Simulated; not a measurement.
isocyanic acid (CHNO), singlet, geometry from GFN2-xTB.

Here is a job for the program.
Input:
```yaml
crystal:
  periodic: [false, false, false]
  atoms:
    - {symbol: N, position_ang: [-1.09019945, 0.19550444, 0.26322046]}
    - {symbol: C, position_ang: [0.04813358, -0.04939770, 0.01378604]}
    - {symbol: O, position_ang: [1.14545157, -0.10550804, -0.33882666]}
    - {symbol: H, position_ang: [-1.82101787, -0.22808056, 0.78535375]}
basis:
  gaussian:
    orbitals: def2-TZVP
hamiltonian:
  xc: b3lyp5
accuracy: high
```

Task: What is the computed number of basis functions (B3LYP5/def2-TZVP run with an electronic-structure code)?

Result: 99

Task: Give the total energy at the level B3LYP5/def2-TZVP.

Result: -168.6744 Eh
